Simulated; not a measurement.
`CCBCC` + `BO` → `CCBBO` + `CC`  (formal exchange of groups at a B–C bond)

Gas-phase electronic energies from the program, PBE0-D4/def2-TZVP geometries. CCSD(T)/CBS adds triple-zeta CCSD(T) − MP2 to the extrapolated MP2 energy (def2 sets, frozen cores). This one scheme is used for every species. DFT in def2-TZVPP. B3LYP here is the variant with VWN-RPA as its local correlation; programs differ in this. Each species was taken in one conformer, which may not be the lowest.

```tsv
level	ΔE (kJ/mol)	difference from CCSD(T)/CBS
PBE-D4	20.1	-8.8
PBE0-D4	23.4	-5.5
B2PLYP	27.5	-1.4
PBE	19.1	-9.8
r2SCAN	23.7	-5.2
PBE0	22.6	-6.3
B3LYP	23.5	-5.4
HF/def2-TZVPP	30.1	1.2
MP2/def2-TZVPP	34.1	5.2
SCS-MP2/def2-TZVPP	32.2	3.3
CCSD(T)/def2-TZVPP	28.9	0.0
HF/def2-QZVPP	30.4	1.5
SCS-MP2/def2-QZVPP	32.3	3.4
HF/CBS(def2)	30.5	1.6
MP2/CBS(def2)	34.1	5.2
CCSD/CBS(def2)	28.6	-0.3
CCSD(T)/CBS	28.9	0
```

Largest T1 diagnostic among the species: 0.014.

From PBE to PBE0 (25 % exact exchange), in def2-TZVPP and without D4, ΔE moves by +3.5 kJ/mol.

CCSD(T)/CBS has its own doubt, a few kJ/mol and more with outer-core shells, so smaller differences from it don't rank the levels.

Wall-clock times of runs on species here (5 to 16 atoms): PBE0-D4/def2-TZVPP single point (4 runs), 0.65 to 14 s each on 2 to 4 threads; CCSD(T)/def2-QZVPP single point (2 runs), 37 s to 4.8 min each on 2 threads. They ran on AMD EPYC or Arm Neoverse V1 (where recorded). Some hosts were shared with other jobs. The program was a development build.
